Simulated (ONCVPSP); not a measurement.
**What the settings do to the ONCV potential of Ra**

Base potential:

```
Element                 : Ra
Generator               : ONCVPSP 4.0.1
Type                    : optimised norm-conserving Vanderbilt (ONCV)
Functional              : LDA (Perdew-Wang 92)
Relativity              : fully relativistic
Frozen core             : [Xe] 4f14 5d10
Valence charge          : 10
Reference configuration : 6s2 6p6 6d1 7s1
Partial waves           : 6s+7s: rc 2.95 bohr, ncon 4, nbas 7, qcut 3.1 1/bohr, 2 projectors; 6p: rc 3.15 bohr, ncon 4, nbas 8, qcut 4.3 1/bohr, 3 projectors, debl 3.4 Ha; 6d: rc 3.95 bohr, ncon 5, nbas 8, qcut 2.6 1/bohr, 2 projectors, debl 1.6 Ha
Local potential         : polynomial inside 2.95 bohr (lpopt 5, dvloc0 0 Ha)
Core correction         : none
```

Open shells are filled in proportion to 2j + 1.

All-electron outer shells of the reference configuration (LDA (PZ), scalar-relativistic, ld1.x):

```
shell  level (eV)  outermost node (bohr)  outermost maximum (bohr)
   5d      -68.78                   0.46                      0.88
   6s      -34.70                   0.86                      1.51
   6p      -16.27                   0.98                      1.84
   7s       -3.28                   2.00                      4.05
   6d       -1.25                   1.22                      3.11
```

Cutoffs, loose and tight: the cutoffs (Ha) at which the residual kinetic energy of the hardest occupied pseudo-wave falls to 1 and 0.1 mHa per electron. They do not see the model core or the augmentation charge, which bear on the density cutoff. Test errors are all-electron minus pseudo excitation energies from the reference, over the configurations 6s2 6p6 6d0 7s2; 6s2 6p6 6d0 7s1; 6s2 6p6 6d0 7s0; 6s2 6p6 6d1 7s0. A dash means not determined; rows that change the core or the reference have their own tests. The largest error is taken over the tests solved by every variant that gives reliable tests at all: 6s2 6p6 6d0 7s1; 6s2 6p6 6d0 7s2; 6s2 6p6 6d1 7s0.

For the base: The cutoffs count occupied waves only; projector 3 of the p channel, the hardest unoccupied one, needs 32 Ha at the loose tolerance.

A true bound ghost makes a file unfit for plane-wave use even where its test errors are small: the radial tests pick states by their node count and pass the ghost by.

```tsv
change	outcome	cutoff, loose	cutoff, tight	bound ghosts	GHOST(+) flags above zero	largest test error (meV)
base	generated	4.5 Ha	8.9 Ha	none	p3/2	-3.2
all radii scaled by about 1.06 (s 3.12, p 3.34, d 4.18 bohr); local potential polynomial inside 3.12 bohr (lpopt 5, dvloc0 0 Ha)	generated	4.7 Ha	5.9 Ha	none	none	-3.0
all radii scaled by about 1.11 (s 3.28, p 3.50, d 4.40 bohr); local potential polynomial inside 3.28 bohr (lpopt 5, dvloc0 0 Ha)	generated	4.7 Ha	5.8 Ha	none	none	-2.7
all radii scaled by about 1.21 (s 3.58, p 3.82, d 4.78 bohr); local potential polynomial inside 3.58 bohr (lpopt 5, dvloc0 0 Ha)	generated	4.7 Ha	5.8 Ha	d3/2	none	-3.8
```

(1) What comes out with this change to the base: all radii scaled by about 0.80 (s 2.36, p 2.52, d 3.16 bohr); local potential polynomial inside 2.36 bohr (lpopt 5, dvloc0 0 Ha)?

(2) What comes out with this change to the base: all radii scaled by about 0.90 (s 2.66, p 2.84, d 3.56 bohr); local potential polynomial inside 2.66 bohr (lpopt 5, dvloc0 0 Ha)?

(3) What comes out with this change to the base: all radii scaled by about 1.32 (s 3.90, p 4.16, d 5.22 bohr); local potential polynomial inside 3.90 bohr (lpopt 5, dvloc0 0 Ha)?

## Answers

(1) outcome: generated; cutoff, loose: 18 Ha; cutoff, tight: 23 Ha; bound ghosts: none; GHOST(+) flags above zero: s, p3/2; largest test error (meV): -2.3.

(2) outcome: generated; cutoff, loose: 5.7 Ha; cutoff, tight: 16 Ha; bound ghosts: s; GHOST(+) flags above zero: s, p3/2, p1/2; largest test error (meV): -3.1.

(3) outcome: generated, projector energies reset by the program; cutoff, loose: 4.6 Ha; cutoff, tight: 5.5 Ha; bound ghosts: none; GHOST(+) flags above zero: none; largest test error (meV): +9.0.

Reading the sweep of the scale of all radii (base = 1) (base included, trends over the rows without a ghost): The loose cutoff is not monotonic: lowest 4.5 Ha at 1, highest 18 Ha at 0.8. Bound ghosts are found at 0.9, 1.21.

Run times: 7 timed runs behind this took 9.6 to 12 s of wall time each (median 11 s), on one thread (processor not recorded).
